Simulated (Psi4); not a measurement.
ClGa, charge -1, doublet, geometry from GFN2-xTB (such geometries of metal compounds can be far from the true shape) (a state made from the parent by changing its charge; the spin is typed, not shown lowest) (a gas-phase anion, which may not be bound at this level).

The Psi4 input:
```
memory 2 GB

molecule mol {
-1 2
  Ga   -0.000000   -0.000000   -0.854968
  Cl    0.000000    0.000000    1.559059
}

set basis aug-cc-pvdz
set reference uks

energy('pbe0')
print_variables()
```

Task: What is the computed nuclear repulsion energy (PBE0/aug-cc-pVDZ (Psi4))?

Result: 115.5233 Eh

Task: What is the computed <S^2> (PBE0/aug-cc-pVDZ)?

Result: 0.753

Task: What total energy does PBE0/aug-cc-pVDZ give?

Result: -2384.5836 Eh

A gas-phase anion may not be bound at this level; its values then depend on the basis.

These values belong to the state on which the SCF converged, which isn't shown to be the lowest.
